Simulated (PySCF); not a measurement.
Delta-SCF ions had no search for a lower state. Excitations are Tamm–Dancoff values on a coarser integration grid. The basis has no diffuse functions, so Rydberg states are missing or too high.

# CH6Si3, SMILES `[SiH2]1C(=[SiH2])[SiH2]1` (charge 0, multiplicity 1)

Calculation: PySCF with PBE-D3(BJ)/def2-TZVP // PBE0-D3(BJ)/def2-TZVP.

* **HOMO**: -5.70 eV
* **dipole moment**: 1.61 D
* **HOMO–LUMO gap**: 2.82 eV
* **LUMO**: -2.88 eV
* **S1 excitation (TDA)**: 2.90 eV
* **S1 oscillator strength**: 0.002
* **brightest of the four lowest singlets (TDA)**: 4.45 eV
* **T1 excitation (TDA)**: 2.47 eV
* **S1–T1 gap (TDA)**: 0.42 eV
* **vertical ionisation energy (Delta-SCF)**: 8.38 eV
* **total energy**: -909.6427 Ha
* **cost**: about 2.5 core-minutes (a rough figure)

Bonded distances (Å): Si1–C2 1.688, Si1–H5 1.483, Si1–H6 1.483, C2–Si3 1.857, C2–Si4 1.857, Si3–Si4 2.245, Si3–H7 1.485, Si3–H8 1.485, Si4–H9 1.485, Si4–H10 1.485. Angles (°): C2–Si1–H5 123.9, C2–Si1–H6 123.8, H5–Si1–H6 112.2, Si1–C2–Si3 143.0, Si1–C2–Si4 142.6, Si3–C2–Si4 74.4, C2–Si3–Si4 52.8, C2–Si3–H7 117.1, C2–Si3–H8 117.2, Si4–Si3–H7 122.5, Si4–Si3–H8 123.1, H7–Si3–H8 111.2, C2–Si4–Si3 52.8, C2–Si4–H9 117.2, C2–Si4–H10 117.3, Si3–Si4–H9 122.5, Si3–Si4–H10 123.0, H9–Si4–H10 111.2.
Charge 0, spin multiplicity 1.
